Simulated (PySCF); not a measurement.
C2H8BNO.
Bonds: B1–C2, C2–O3, O3–C4, C4–N5, B1–N5. Hydrogens: H6, H7 on B1; H8, H9 on C2; H10, H11 on C4; H12, H13 on N5.

The closed-shell ground state was solved at several levels (PySCF, density fitting, gas phase, non-relativistic). One conformer (not necessarily the lowest) at the GFN2-xTB geometry, without solvent, vibrations or thermal averaging.

```tsv
level	basis functions	HOMO (eV)	LUMO (eV)	gap (eV)	dipole (D)
B3LYP/pcJ-1	215	-7.01	0.20	7.21	4.31
CAM-B3LYP/def2-SVPD	167	-8.78	0.62	9.40	4.21
```

Question: What might PBE0/pcSseg-1 (125 basis functions) give for the same quantities?

Answer: HOMO -7.25 eV, LUMO 0.54 eV, gap 7.79 eV, dipole 4.33 D.

Question: Over all these levels, which gives the widest orbital gap and which the narrowest?

Answer: CAM-B3LYP/def2-SVPD (range-separated hybrid) has the widest, 9.40 eV, and B3LYP/pcJ-1 (global hybrid, 20 % exact exchange) the narrowest, 7.21 eV. Functional and basis both differ between the two, so the spread mixes both effects.

Question: How far do the dipole and the HOMO energy spread over the levels?

Answer: The dipole runs from 4.21 to 4.33 D (mean 4.28 D) and the HOMO from -8.78 to -7.01 eV.

Wall-clock times with 13 atoms in the input: PBE0/pcSseg-1 NMR shielding, 25 s; TDDFT CAM-B3LYP/def2-SVPD, 39 s; B3LYP/pcJ-1 indirect spin-spin coupling, 44 s. They ran on one thread of Arm Neoverse N1. Each time covers all that its run computed. The hosts were shared with other jobs, which can slow a run.
